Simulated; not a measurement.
Reactions of Al2H5N (`[AlH2][NH][AlH2]`).

Calculated with an electronic-structure code (gas phase, PBE0-D4/def2-TZVP geometries, no zero-point term in ΔE). CCSD(T)/CBS adds triple-zeta CCSD(T) − MP2 to the extrapolated MP2 energy (def2 sets, frozen cores). This one scheme is used for every species. Double bonds are as drawn, so ΔE can hold a change between cis and trans. Functionals use def2-TZVPP. For Br, Ge outer-core shells are correlated without core-valence functions, which leaves a few kJ/mol of doubt a bond. Scalar relativity is left out up to krypton. One conformer a species, not always the lowest.

```tsv
reaction	ωB97X-V (kJ/mol)	CCSD(T)/CBS(def2) (kJ/mol)
`[AlH2][NH][AlH2]` + `CBO` → `OB[CH2][AlH2]` + `[NH2][AlH2]`	79	81
`[AlH2][NH][AlH2]` + `O[SiH](O)Br` → `O[SiH](Br)[O][AlH2]` + `[NH2][AlH2]`	-68	-68
`[AlH2][NH][AlH2]` + `N=C=O` → `O=C=[N][AlH2]` + `[NH2][AlH2]`	-52	-51
`[AlH2][NH][AlH2]` + `C=C=N` → `C=C=[N][AlH2]` + `[NH2][AlH2]`	-23	-22
`[AlH2][NH][AlH2]` + `N[SiH2][GeH3]` → `[AlH2][NH][SiH2][GeH3]` + `[NH2][AlH2]`	-11	-12
`[AlH2][NH][AlH2]` + CH₃SH → `C[S][AlH2]` + `[NH2][AlH2]`	-16	-16
`[AlH2][NH][AlH2]` + `C/C=C/S` → `C/C=C\[S][AlH2]` + `[NH2][AlH2]`	-17	-18
`[AlH2][NH][AlH2]` + `CCO` → `CC[O][AlH2]` + `[NH2][AlH2]`	-42	-40
`[AlH2][NH][AlH2]` + `[AlH2][SH]` → `[AlH2][S][AlH2]` + `[NH2][AlH2]`	-25	-26
```

Largest T1 diagnostic: 0.018, for `N=C=O`.

Wall-clock times of runs on species here (4 to 12 atoms): PBE0-D4/def2-TZVPP single point (20 runs), 0.35 to 4 s each; PBE0-D4/def2-TZVP vibrational analysis (18 runs), 7.5 s to 3.3 min each. They ran on 2 to 4 threads of various AMD EPYC, Arm Neoverse and Intel Xeon processors (where recorded). Some hosts were shared, so the times are rough. The program was a development build.
